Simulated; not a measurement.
The first iterations of a band of Cl2HInO + H4Si (10 atoms, charge 0, multiplicity 1).

Theory: RKS B3LYP-D4/def2-SVP.

```
movable images  : 9
climbing image  : yes
spring          : 5.0 eV/Å²
optimiser       : quadratic models (default)
start path      : through a guess of the saddle point
force threshold : 0.05 eV/Å
iteration limit : 60
end points      : relaxed
```

First end point:

```xyz
10
Properties=species:S:1:pos:R:3
In -0.028 -0.263 0.398
O -0.218 -1.317 2.081
H -1.152 -1.450 2.303
Cl 2.122 0.089 -0.485
Cl -1.890 0.303 -0.931
Si 0.679 3.125 1.057
H 2.073 3.143 1.566
H 0.619 3.234 -0.421
H -0.153 4.173 1.707
H 0.066 1.804 1.461
```

Last end point:

```xyz
10
Properties=species:S:1:pos:R:3
In 0.305 0.731 0.044
O -0.127 -0.453 2.055
H -1.018 -0.775 1.811
Cl 1.928 -0.727 -0.896
Cl -1.925 -0.069 -0.445
Si 0.730 3.179 0.713
H 1.790 3.231 1.762
H 1.175 3.957 -0.478
H -0.522 3.775 1.261
H -0.219 -0.007 2.910
```

| iteration | highest image above the first end (eV) | largest band force component (eV/Å) |
| --- | --- | --- |
| 1 | 2.350 | 3.469 |
| 2 | 1.491 | 2.888 |
| 3 | 1.068 | 4.904 |
| 4 | 0.921 | 0.814 |

Problem. Does the band converge within its limit, and where does its top end?

Solution. The run converged. It ended after 14 iterations with the highest image 1.111 eV above the first end. A vibrational analysis at the climbing image gives one clearly imaginary mode, 1348i cm⁻¹: a first-order saddle point. The orbitals stay closed-shell, which can raise the energy where a bond breaks towards radicals; this wasn't checked here.

The run took 2.2 min on 4 threads of AMD EPYC 9R45 96-Core Processor (Zen 5), on a shared host, peak memory 0.36 GiB.
